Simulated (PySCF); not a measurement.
Positional isomers: propene cyano+silyl. All species are isolated molecules in the gas phase. One relaxed conformer stands for each flexible species; it need not be the lowest. Strings in code marks are SMILES.

Calculation: PySCF with B3LYP-D3(BJ)/def2-TZVP. All candidates: neutral, multiplicity 1. B3LYP has the VWN-RPA correlation part, as in Gaussian. Excitations are Tamm–Dancoff values on a coarser integration grid. The basis has no diffuse functions, so Rydberg states are missing or too high.

| Property | Result |
|---|---|
| HOMO–LUMO gap | 6.86 eV |
| T1 excitation (TDA) | 4.34 eV |
| LUMO | -0.83 eV |

Question: Say which member has these values.
(A) `N#CC/C=C\[SiH3]`
(B) `N#CC/C=C/[SiH3]`
(C) `C/C([SiH3])=C/C#N`
(D) `C=C[C@@H]([SiH3])C#N`

Answer: D, `C=C[C@@H]([SiH3])C#N`. The others give `C/C([SiH3])=C/C#N`: 5.88 eV, 3.59 eV, -1.90 eV; `N#CC/C=C/[SiH3]`: 6.95 eV, 4.32 eV, -1.12 eV; `N#CC/C=C\[SiH3]`: 6.88 eV, 4.27 eV, -1.17 eV
